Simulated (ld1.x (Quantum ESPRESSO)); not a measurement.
**PBEsol ultrasoft dataset for Ac (Z = 89), scalar-relativistic all-electron reference.**

```json
{"Element": "actinium", "Generator": "ld1.x (Quantum ESPRESSO) 7.5", "Type": "ultrasoft", "Functional": "PBEsol", "Relativity": "scalar-relativistic", "Frozen core": "[Rn]", "Valence charge": "3", "Reference configuration": "6d1.5 7s1.5 7p0", "Partial waves": "7s (bound): rcut 3.05, rcutus 3.25 bohr; 7s channel at 0.15 Ry: rcut 3.05, rcutus 3.25 bohr; 7p (bound, empty): rcut 3.65, rcutus 4.05 bohr; 7p channel at 4.25 Ry: rcut 3.65, rcutus 4.05 bohr; 6d (bound): rcut 2.70, rcutus 3.20 bohr; 6d channel at 1 Ry: rcut 2.70, rcutus 3.20 bohr; 5f channel at 0.15 Ry: rcut 2.85, rcutus 3.45 bohr", "Local potential": "all-electron potential smoothed inside 3.20 bohr (lloc = -1)", "Core correction": "Bessel-smoothed model core inside 2.15 bohr", "Augmentation charge": "PSQ, radius 2.05 bohr"}
```

All-electron outer shells of the reference configuration (PBEsol, scalar-relativistic, ld1.x):

| shell | level (eV) | outermost node (bohr) | outermost maximum (bohr) |
| --- | --- | --- | --- |
| 6s | -40.22 | 0.83 | 1.45 |
| 6p | -19.76 | 0.95 | 1.75 |
| 7s | -3.82 | 1.90 | 3.76 |
| 6d | -2.05 | 1.17 | 2.68 |
| 7p | -1.10 | 2.41 | 5.27 |

Problem. Does this generation succeed?

Solution. No. ld1.x (Quantum ESPRESSO) 7.5 stopped with "chargeps: negative rho": the pseudo-density turned negative during the self-consistent test, most likely because a state had been found with a wrong node count and its wave set to zero before. Before that it printed "Warning: n=1, l=0 expected 0 nodes, found 1".

Run time: the run behind this lasted 0.57 s of wall time on one thread (processor not recorded).
